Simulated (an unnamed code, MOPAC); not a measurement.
Si29H35(OCH3)1 nanodot, groups spread as far apart as possible, neutral singlet in the gas phase. 

Cartesian coordinates (Å):
```xyz
69

Si     0.1995     0.2690    -0.1136
Si    -1.1633    -1.1256     1.2084
Si    -1.1545     1.6494    -1.4537
Si     1.5727    -1.0557    -1.4888
Si     1.5440     1.6170     1.2695
Si    -2.5663    -2.4205    -0.2001
Si    -2.4676     0.3181    -2.8894
Si    -2.5253     0.1894     2.6127
Si    -2.5576     2.9444    -0.0679
Si     0.2237    -2.4212    -2.8584
Si     0.2297    -2.4859     2.5474
Si     0.1979     3.0700    -2.7636
Si     0.1625     2.9384     2.6520
Si     2.9538    -2.4229    -0.1521
Si     2.9135     0.3474    -2.8308
Si     2.9266     0.2525     2.6067
Si     2.9071     3.0130    -0.0565
Si    -3.8737    -1.1412    -1.6835
Si    -3.9036     1.6567     1.3831
Si    -1.2690    -3.7864    -1.6368
Si    -1.2049    -1.1495    -4.2383
Si    -1.2909     1.6506     3.9942
Si    -1.3200     4.2981     1.4174
Si     1.7059    -3.8217     1.2814
Si     1.6851    -1.2489     3.9341
Si     1.6640     1.8509    -4.1538
Si     1.6600     4.4121    -1.4884
Si     4.3015    -1.1887     1.3410
Si     4.2694     1.7922    -1.5481
H     -3.3082     1.2214    -3.7624
H     -3.3761    -0.7247     3.4644
H     -3.4333     3.8152    -0.9399
H      1.1180    -3.2875    -3.7160
H     -0.6241    -3.3746     3.4234
H     -0.6981     3.9445    -3.6106
H      1.0367     3.8049     3.5298
H      3.8268    -3.2643    -1.0549
H      3.7843    -0.5114    -3.7195
H      3.7817     1.1356     3.4865
H      3.7743     3.8516     0.8546
H     -4.4851    -2.1094    -2.6684
H     -4.9887    -0.4185    -0.9809
H     -5.0121     0.9394     0.6641
H     -4.5325     2.6170     2.3658
H     -2.2104    -4.4162    -2.6373
H     -0.5558    -4.9020    -0.9213
H     -2.1799    -2.1038    -4.8871
H     -0.4580    -0.4369    -5.3312
H     -2.2715     2.6077     4.6313
H     -0.5676     0.9305     5.0989
H     -2.2970     4.9006     2.3999
H     -0.6176     5.4267     0.7140
H      0.9987    -4.9223     0.5394
H      2.6754    -4.4621     2.2471
H      0.9583    -0.5651     5.0591
H      2.6605    -2.2303     4.5414
H      0.9471     1.1720    -5.2877
H      2.6443     2.8348    -4.7483
H      0.9471     5.5091    -0.7470
H      2.6301     5.0558    -2.4513
H      4.9192    -2.1746     2.3052
H      5.4194    -0.4631     0.6448
H      5.3841     1.0671    -0.8460
H      4.8914     2.7849    -2.5023
O     -3.6843    -3.3138     0.7111
C     -3.2997    -4.2802     1.6734
H     -2.5460    -4.9999     1.2757
H     -4.2010    -4.8536     1.9732
H     -2.8706    -3.8052     2.5853
```
Charge 0, spin multiplicity 1.

All levels are single points at this geometry (PBE-D3(BJ)/def2-SVP); Pople sets use spherical d functions. Orbital energies aren't observables, and empty levels follow the basis.

PBE-D3(BJ)/def2-SVP in the unnamed code gives gap (eV) = 3.46.

Problem. Estimate the gap (eV) from each of these levels: PBE0-D3(BJ)/def2-SVP in the unnamed code; AM1 in MOPAC; PM3 in MOPAC; PM6 in MOPAC; PM7 in MOPAC.

Solution. 
```
level                           gap (eV)
------------------------------  --------
PBE0-D3(BJ)/def2-SVP in unnamed     5.12
AM1 in MOPAC                        7.65
PM3 in MOPAC                        5.51
PM6 in MOPAC                        5.84
PM7 in MOPAC                        8.51
```
